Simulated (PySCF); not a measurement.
# How methods differ on the ionisation energy of At⁵⁶⁺

At⁵⁶⁺ [Ar] 3d10 4s1 (2S) → At⁵⁷⁺ [Ar] 3d10 (1S), as a difference of total energies. Computed with PySCF 2.14 in an uncontracted even-tempered set (18 s from 8 bohr⁻², ratio 2.5; 14 p from 10 bohr⁻², ratio 2.5; 7 d from 18 bohr⁻², ratio 2.5; 4 f from 46 bohr⁻², ratio 2.7; 4 g from 69 bohr⁻², ratio 2.7), with the spin-free X2C one-electron Hamiltonian (Gaussian nucleus). Correlated levels: outer shells: [Ne] frozen; virtual orbitals above 40 to 60 times the deepest correlated orbital energy dropped. The calculations carry no spin-orbit coupling.

```json
{"method": "UHF", "ionisation energy (eV)": "3641.3"}
{"method": "LDA", "ionisation energy (eV)": "3650.1"}
{"method": "PBE", "ionisation energy (eV)": "3651.9"}
{"method": "PBE0", "ionisation energy (eV)": "3649.4"}
{"method": "r2SCAN", "ionisation energy (eV)": "3644.4"}
{"method": "M06", "ionisation energy (eV)": "3645.3"}
{"method": "BHandHLYP", "ionisation energy (eV)": "3647.7"}
{"method": "MP2 (outer shells)", "ionisation energy (eV)": "3642.9"}
{"method": "SCS-MP2 (outer shells)", "ionisation energy (eV)": "3642.6"}
```

Breit and QED terms and the two-electron picture change are absent.

For comparison: 3649 ± 3 eV (semi-empirical (NIST evaluation); NIST Atomic Spectra Database, ionization energies).
